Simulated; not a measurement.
System: B2H3 (charge -1, singlet). 
Structure (B3LYP-D3(BJ)/def2-TZVP minimum search):
```xyz
5

B     -0.2313    -0.0071     0.7939
B      0.1945     0.0059    -0.6675
H     -0.5645    -0.0173     1.9373
H      0.3451     1.0410    -1.2839
H      0.4035    -1.0181    -1.2852
```
Charge -1, spin multiplicity 1.

Basis-set convergence of Hartree-Fock and CCSD(T) correlation energies (hartree) with the program. Correlated levels leave the core frozen; radicals and triplets are spin-unrestricted; no spin-orbit term is included. Non-relativistic. This anion needs diffuse functions, which these sets lack.

```
basis       functions      E(HF)  E(corr, CCSD(T))  rough core time
----------  ---------  ---------  ----------------  ---------------
def2-SVP           43  -50.96199          -0.22438       under 20 s
def2-TZVPP        104  -51.02689          -0.26725       under 20 s
def2-QZVPP        204          ?                 ?             25 s
```

Q: Complete the blanks.

A: 
- def2-QZVPP, E(HF): -51.03148
- def2-QZVPP, E(corr, CCSD(T)): -0.27823
